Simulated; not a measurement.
The numbers below are computed, except where a source is named.
The krypton ion Kr10+, configuration [Ar] 3d8. Level of theory: scalar-relativistic Kohn-Sham, MS2 meta-GGA, spin-polarised, spherical densities, finite nucleus; open shells are filled with parallel spins first; meta-GGA in the generalised Kohn-Sham scheme; Fermi nuclear charge, rms radius 4.1884 fm (a radial shooting solver on a logarithmic mesh with Libxc functionals).

Local quantities along the radius. ELF = 1/(1 + alpha^2) is the electron localisation function; alpha = (tau - tau_W)/tau_unif compares the Pauli kinetic energy density with that of the uniform gas (summed over spins); -r V(r) is the screened charge that the Kohn-Sham potential of spin up presents (atomic units); s = |grad rho|/(2 (3 pi^2)^(1/3) rho^(4/3)) is the reduced gradient. tau is taken from the large components.

| r (bohr) | ELF | alpha | -r V(r) | s |
|---|---|---|---|---|
| 0.002603 | 1.000 | 0.02040 | 35.65 | 0.5034 |
| 0.003362 | 1.000 | 0.02151 | 35.53 | 0.4840 |
| 0.004309 | 0.999 | 0.02327 | 35.40 | 0.4732 |
| 0.005566 | 0.999 | 0.02609 | 35.22 | 0.4699 |
| 0.007132 | 0.999 | 0.03033 | 34.99 | 0.4742 |
| 0.00914 | 0.999 | 0.03699 | 34.70 | 0.4863 |
| 0.01181 | 0.998 | 0.04832 | 34.33 | 0.5082 |
| 0.01513 | 0.995 | 0.06750 | 33.88 | 0.5404 |
| 0.01939 | 0.989 | 0.1033 | 33.33 | 0.5857 |
| 0.02504 | 0.969 | 0.1792 | 32.65 | 0.6472 |
| 0.03209 | 0.895 | 0.3416 | 31.85 | 0.7144 |
| 0.04113 | 0.673 | 0.6964 | 30.36 | 0.7550 |
| 0.05312 | 0.374 | 1.293 | 29.40 | 0.6781 |
| 0.06808 | 0.304 | 1.514 | 27.98 | 0.4555 |
| 0.08794 | 0.487 | 1.026 | 26.35 | 0.2956 |
| 0.1127 | 0.723 | 0.6195 | 24.83 | 0.3266 |
| 0.1444 | 0.789 | 0.5171 | 22.88 | 0.4593 |
| 0.1865 | 0.621 | 0.7816 | 20.47 | 0.6167 |
| 0.239 | 0.287 | 1.577 | 18.54 | 0.5711 |
| 0.3063 | 0.323 | 1.447 | 16.51 | 0.2663 |
| 0.3957 | 0.663 | 0.7130 | 14.78 | 0.2574 |
| 0.5071 | 0.788 | 0.5182 | 13.18 | 0.4505 |
| 0.6498 | 0.736 | 0.5996 | 11.79 | 0.7637 |
| 0.8394 | 0.470 | 1.062 | 11.04 | 1.373 |
| 1.076 | 0.118 | 2.728 | 10.58 | 2.718 |
| 1.389 | 0.008 | 10.95 | 10.39 | 6.616 |
| 1.78 | 0.000 | 66.61 | 10.19 | 19.99 |
| 2.282 | 0.000 | 722.2 | 10.06 | 82.96 |

On this mesh the ELF has minima near r = 0.068, 0.27 bohr, which separate the shells, and maxima near 0.14 (0.79), 0.51 (0.79).

Self-consistent cycle (total energy in hartree, residual of the potential): 1: -2730.816336, 2e+01; 2: -2745.000533, 1e+01; 3: -2753.187025, 8e-01; 4: -2753.273442, 5e-01; 5: -2753.282617, 1e-02; 6: -2753.282771, 4e-03; 7: -2753.282826, 4e-04; 8: -2753.282826, 8e-06; 9: -2753.282826, 2e-06.

Time and hardware: the calculation behind this needed 0.1 s (wall time) on one thread of Arm Neoverse V2. The host was shared with other jobs, which can slow a run.
